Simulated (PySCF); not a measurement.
Consider 4-(trifluoromethyl)benzyl alcohol, `OCc1ccc(C(F)(F)F)cc1` (C8H7F3O). Non-hydrogen atoms are numbered in `[OH:1][CH2:2][c:3]1[cH:4][cH:5][c:6]([C:7]([F:8])([F:9])[F:10])[cH:11][cH:12]1`. These are map numbers, not IUPAC locants.

Level of theory: ωB97X-D3(BJ)/ma-def2-SVP single points in PySCF, grid level 2; every species was optimised with PBE0-D3(BJ)/ma-def2-SVP. The prefix ma- adds one diffuse s and one diffuse p function on all atoms but H. Thermal corrections: GFN2-xTB frequencies, unscaled, ideal gas at 298.15 K and 1 bar, quasi-RRHO entropy. These were taken at the GFN2-xTB minima.

Question: Rank these of its positions by gas-phase deprotonation enthalpy, most acidic first.
A. C5 (aromatic carbon)
B. C2 (benzylic-type carbon)
C. O1 (hydroxyl oxygen)

Answer: C (1511 kJ/mol), B (1540 kJ/mol), A (1606 kJ/mol).

Question: For C5 (aromatic carbon), what are ΔE (electronic) and ΔG(298 K) of the loss of the proton?

Answer: ΔE = 1639 and ΔG = 1573 kJ/mol, beside ΔH = 1606 kJ/mol. The product is `OCc1c[c-]c(C(F)(F)F)cc1`.

Question: Of those listed, which site of deprotonation is favoured in ethanol (IEF-PCM), and by how much?

Answer: O1 (hydroxyl oxygen), by 76 kJ/mol over C2 (benzylic-type carbon); the gas phase favours the same one.

Caveats: ma-def2-SVP is a small basis, whose errors can reach tens of kJ/mol; C4 is not listed: the run failed or kept an imaginary mode, or the ion rearranged or equalled another.

The PySCF run behind this (19 atoms in its input) took 37 min of wall time on one thread of Intel Xeon Platinum 8488C, with a peak memory of 1.5 GiB. The host was shared with other jobs.
